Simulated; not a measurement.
```yaml
crystal:
  periodic: [false, false, false]
  atoms:
    - {symbol: C, position_ang: [-4.032592, 0.859234, 0.896912]}
    - {symbol: C, position_ang: [-2.971573, 0.044570, 0.165087]}
    - {symbol: C, position_ang: [-1.546423, 0.499043, 0.464294]}
    - {symbol: C, position_ang: [-0.501243, -0.332014, -0.282316]}
    - {symbol: N, position_ang: [0.852743, 0.092631, -0.000182]}
    - {symbol: C, position_ang: [1.424357, 1.139317, -0.719584]}
    - {symbol: C, position_ang: [2.541942, 1.784975, -0.259082]}
    - {symbol: C, position_ang: [3.165706, 1.391511, 0.958395]}
    - {symbol: C, position_ang: [2.639033, 0.235311, 1.602336]}
    - {symbol: C, position_ang: [1.521677, -0.393764, 1.120068]}
    - {symbol: H, position_ang: [-3.898666, 0.796011, 1.990413]}
    - {symbol: H, position_ang: [-5.053112, 0.511334, 0.664788]}
    - {symbol: H, position_ang: [-3.973248, 1.926729, 0.623792]}
    - {symbol: H, position_ang: [-3.072351, -1.024866, 0.428649]}
    - {symbol: H, position_ang: [-3.146031, 0.096641, -0.925945]}
    - {symbol: H, position_ang: [-1.352189, 0.436983, 1.552722]}
    - {symbol: H, position_ang: [-1.426681, 1.566149, 0.193556]}
    - {symbol: H, position_ang: [-0.575628, -1.401577, -0.032825]}
    - {symbol: H, position_ang: [-0.647782, -0.285435, -1.372302]}
    - {symbol: H, position_ang: [0.962767, 1.342306, -1.688304]}
    - {symbol: H, position_ang: [2.974992, 2.576378, -0.879961]}
    - {symbol: H, position_ang: [4.059409, 1.895587, 1.330692]}
    - {symbol: H, position_ang: [3.150599, -0.208156, 2.462786]}
    - {symbol: H, position_ang: [1.136582, -1.336070, 1.515512]}
    - {symbol: F, position_ang: [1.776855, -3.533987, -2.817253]}
    - {symbol: B, position_ang: [1.566328, -2.444704, -1.965299]}
    - {symbol: F, position_ang: [2.780853, -1.876279, -1.577222]}
    - {symbol: F, position_ang: [0.781603, -1.471727, -2.637394]}
    - {symbol: F, position_ang: [0.862076, -2.886164, -0.812313]}
basis:
  gaussian: {orbitals: def2-TZVP, initial_orbitals: start.molden}
total_charge: -1
magnetization: {spin_polarized: true, initial_magnetization: 1}
hamiltonian: {xc: pbe0, dispersion: d4}
scf: {omitted_lower_state_checks: [starts]}
output: {orbitals: {seedname: orbitals}}
```

The file start.molden holds the orbitals of an earlier run on this structure, at another level or in another basis.

```sh
$ dft run in.yaml --threads 4 --pin off --events-out ev --progress --plain --max-ram 6963MiB
```

Task: Does this run fit into the memory that it is given?

Result: No. It has 549 basis functions, and the program plans for 9 GiB where 7 GiB are given.

The PBE0-D4/def2-TZVP single point behind this (29 atoms in its input) lasted 24 s of wall time on 4 threads of Arm Neoverse N1. The host was shared with other jobs. The program was a development build.
